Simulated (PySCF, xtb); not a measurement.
C4H7FO, SMILES F/C=C\OCC. Atoms are numbered in the order given.

```xyz
13

C      0.2702    -2.5453     0.0000
C      0.4091    -1.0378     0.0000
O     -0.9072    -0.4809     0.0000
C     -1.0632     0.8548     0.0000
C     -0.1690     1.8526     0.0000
F      1.1721     1.6916     0.0000
H      1.2642    -3.0187     0.0000
H     -0.2785    -2.8852    -0.8917
H     -0.2785    -2.8852     0.8917
H      0.9594    -0.6853    -0.8889
H      0.9594    -0.6853     0.8889
H     -2.1192     1.1386     0.0000
H     -0.4802     2.8987     0.0000
```

Geometry optimised at B3LYP-D3(BJ)/def2-SVP. The structure was generated by enumeration; whether it is a known compound was not checked. One conformer was computed; it need not be the lowest.

The numbers are results of C-PCM-B3LYP/def2-SVP run with PySCF 2.14.0, not measurements.

The values are the electrostatic part of the solvation free energy, E(continuum) − E(gas) at the gas-phase geometry, in a cavity of scaled van der Waals radii (PySCF's table); cavitation and dispersion terms are not included. In vacuum the orbital gap is 7.05 eV. The dipole moment in vacuum is 0.35 D.

Computed values in water (ε = 78.36), dimethylsulfoxide (ε = 46.83), toluene (ε = 2.37):
```json
[
 {"solvent": "water", "ε": "78.36", "ΔG(elec) (kcal/mol)": "-2.9", "dipole (D)": "0.33", "gap (eV)": "7.08"},
 {"solvent": "dimethylsulfoxide", "ε": "46.83", "ΔG(elec) (kcal/mol)": "-2.9", "dipole (D)": "0.33", "gap (eV)": "7.08"},
 {"solvent": "toluene", "ε": "2.37", "ΔG(elec) (kcal/mol)": "-1.6", "dipole (D)": "0.34", "gap (eV)": "7.07"}
]
```

For comparison, GFN2-xTB/ALPB(water) (xtb, at the GFN2-xTB geometry, all terms of that model) gives -2.4 kcal/mol.
